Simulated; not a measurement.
Reactions of `[BH2][Al]1[CH2][CH]1C`.

Calculated with an electronic-structure code (gas phase, PBE0-D4/def2-TZVP geometries, no zero-point term in ΔE). CCSD(T)/CBS is the MP2 limit (def2-TZVPP, def2-QZVPP) plus CCSD(T) − MP2 in def2-TZVPP, frozen cores. This one scheme is used for every species, atoms too. DFT in def2-TZVPP. No spin–orbit coupling; open shells (•) take unrestricted orbitals. Spin–orbit coupling would lower the free atoms: a little for Al, B, C. Bonds to Se are less sure, by a few kJ/mol each and by 10 to 20 or more in all where they break to atoms, as the def2 sets lack core-valence functions. Scalar relativity is left out up to krypton. One conformer a species, not always the lowest. Close contacts that the SMILES don't draw, and that count in the energies: Cl···B 2.13 Å in `BC(Cl)CC`.

```json
{"reaction": "`[BH2][Al]1[CH2][CH]1C` + NH₃ → `BN` + `C[CH]1[CH2][AlH]1`", "CCSD/CBS(def2) (kJ/mol)": "-155", "PBE0-D4 (kJ/mol)": "-144", "CCSD(T)/CBS(def2) (kJ/mol)": "-151"}
{"reaction": "`[BH2][Al]1[CH2][CH]1C` + `O[SiH](S)Cl` → `BO[SiH](S)Cl` + `C[CH]1[CH2][AlH]1`", "CCSD/CBS(def2) (kJ/mol)": "-143", "PBE0-D4 (kJ/mol)": "-124", "CCSD(T)/CBS(def2) (kJ/mol)": "-138"}
{"reaction": "`[BH2][Al]1[CH2][CH]1C` → Al• + B• + 3 C• + 8 H•", "CCSD/CBS(def2) (kJ/mol)": "4565", "PBE0-D4 (kJ/mol)": "4683", "CCSD(T)/CBS(def2) (kJ/mol)": "4629"}
{"reaction": "`[BH2][Al]1[CH2][CH]1C` + CH₄ → `C[CH]1[CH2][Al]1[CH3]` + BH₃", "CCSD/CBS(def2) (kJ/mol)": "-4", "PBE0-D4 (kJ/mol)": "16", "CCSD(T)/CBS(def2) (kJ/mol)": "2"}
{"reaction": "`[BH2][Al]1[CH2][CH]1C` + `CCCCl` → `BC(Cl)CC` + `C[CH]1[CH2][AlH]1`", "CCSD/CBS(def2) (kJ/mol)": "-20", "PBE0-D4 (kJ/mol)": "-15", "CCSD(T)/CBS(def2) (kJ/mol)": "-20"}
{"reaction": "`[BH2][Al]1[CH2][CH]1C` + `OCCO` → `BOCCO` + `C[CH]1[CH2][AlH]1`", "CCSD/CBS(def2) (kJ/mol)": "-153", "PBE0-D4 (kJ/mol)": "-134", "CCSD(T)/CBS(def2) (kJ/mol)": "-148"}
{"reaction": "`[BH2][Al]1[CH2][CH]1C` + H₂ → `C[CH]1[CH2][AlH]1` + BH₃", "CCSD/CBS(def2) (kJ/mol)": "-30", "PBE0-D4 (kJ/mol)": "-7", "CCSD(T)/CBS(def2) (kJ/mol)": "-20"}
{"reaction": "`[BH2][Al]1[CH2][CH]1C` + H₂Se → `B[SeH]` + `C[CH]1[CH2][AlH]1`", "CCSD/CBS(def2) (kJ/mol)": "-105", "PBE0-D4 (kJ/mol)": "-92", "CCSD(T)/CBS(def2) (kJ/mol)": "-102"}
{"reaction": "`[BH2][Al]1[CH2][CH]1C` + `OC[SiH](F)F` → `BOC[SiH](F)F` + `C[CH]1[CH2][AlH]1`", "CCSD/CBS(def2) (kJ/mol)": "-162", "PBE0-D4 (kJ/mol)": "-144", "CCSD(T)/CBS(def2) (kJ/mol)": "-157"}
```

Largest T1 diagnostic: 0.020, for `[BH2][Al]1[CH2][CH]1C`.

Wall times of runs on species here (2 to 14 atoms): PBE0-D4/def2-TZVPP single point (18 runs), 0.05 to 4.2 s each on 2 to 4 threads; PBE0-D4/def2-TZVP vibrational analysis (10 runs), 0.15 s to 3.4 min each on 2 threads; CCSD(T)/def2-QZVPP single point (8 runs), 0.15 s to 3.2 min each on 2 threads, plus one NVIDIA H100 GPU for one of the runs; PBE0-D4/def2-TZVP relaxation (18 runs), 0.15 to 48 s each on 2 to 4 threads; MP2/def2-QZVPP single point (10 runs), 6.5 to 39 s each on 2 to 4 threads; CCSD(T)/def2-TZVPP single point (18 runs), 0.1 s to 7.6 min each on 2 to 4 threads, plus one NVIDIA H100 GPU for one of the runs. They ran on various AMD EPYC, Arm Neoverse and Intel Xeon processors (where recorded). Some hosts and some GPUs were shared, and the program was a development build.
